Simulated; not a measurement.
Reactions of `[OH][Al]1[CH2][CH2]1`.

Gas-phase electronic energies from the program, PBE0-D4/def2-TZVP geometries. CCSD(T)/CBS adds triple-zeta CCSD(T) − MP2 to the extrapolated MP2 energy (def2 sets, frozen cores). This one scheme is used for every species. Functionals use def2-TZVPP. Elements past krypton have def2 core potentials. For Br, Ge, I, In, Sn outer-core shells are correlated without core-valence functions, which leaves a few kJ/mol of doubt a bond. Scalar relativity is left out up to krypton. Each species was taken in one conformer, which may not be the lowest. Close contacts that the SMILES don't draw, and that count in the energies: Al···O 2.40 Å in `[CH2]1O[CH2][AlH]1`; Al···I 2.87 Å in `I[CH2][Al]1[CH2][CH2]1`.

| reaction | PBE0-D4 (kcal/mol) | r2SCAN-D4 (kcal/mol) | ωB97M-V (kcal/mol) | CCSD(T)/CBS(def2) (kcal/mol) |
| --- | --- | --- | --- | --- |
| `[OH][Al]1[CH2][CH2]1` → `O/C=[CH]\[AlH2]` | 19.7 | 20.1 | 20.2 | 21.5 |
| `[OH][Al]1[CH2][CH2]1` + NH₃ → `[NH2][Al]1[CH2][CH2]1` + H₂O | 9.1 | 10.1 | 9.7 | 9.3 |
| `[OH][Al]1[CH2][CH2]1` + HBr → `[Br][Al]1[CH2][CH2]1` + H₂O | -9.3 | -7.9 | -7.3 | -8.3 |
| `[OH][Al]1[CH2][CH2]1` + H₂ → `[CH2]1[CH2][AlH]1` + H₂O | 23.2 | 26.4 | 25.1 | 25.1 |
| `[OH][Al]1[CH2][CH2]1` + `[F][Sn]([F])([F])[I]` → `[I][Al]1[CH2][CH2]1` + `[OH][Sn]([F])([F])[F]` | 14.5 | 14.8 | 15.4 | 14.7 |
| `[OH][Al]1[CH2][CH2]1` → `[CH2]1O[CH2][AlH]1` | 39.9 | 42.3 | 41.1 | 43.3 |
| `[OH][Al]1[CH2][CH2]1` → `C=[CH][AlH][OH]` | -19.1 | -20.2 | -21.6 | -22.9 |
| `[OH][Al]1[CH2][CH2]1` + `[CH3][GeH]([SiH3])[SH]` → `[CH3][Al]1[CH2][CH2]1` + `[OH][GeH]([SiH3])[SH]` | 18.2 | 18.5 | 18.6 | 20.1 |
| `[OH][Al]1[CH2][CH2]1` + `[F][InH][CH2]I` → `I[CH2][Al]1[CH2][CH2]1` + `[OH][InH][F]` | 16.6 | 16.4 | 17.9 | 17.7 |
| `[OH][Al]1[CH2][CH2]1` + `B[CH]([GeH3])Br` → `[Br][Al]1[CH2][CH2]1` + `B[CH](O)[GeH3]` | -0.4 | 0.2 | 2.6 | 4.8 |

Largest T1 diagnostic: 0.017, for `[OH][InH][F]`.

Wall times of runs on species here (2 to 12 atoms): PBE0-D4/def2-TZVPP single point (22 runs), 0.05 to 12 s each; B97M-V/def2-TZVPP single point (18 runs), 0.15 to 24 s each; PBE0-D4/def2-TZVP relaxation (22 runs), 0.15 s to 2.2 min each; PBE0-D4/def2-TZVP vibrational analysis (18 runs), 0.15 s to 6.6 min each. They ran on 2 to 4 threads of various AMD EPYC, Arm Neoverse and Intel Xeon processors (where recorded). Some hosts were shared with other jobs. The program was a development build.
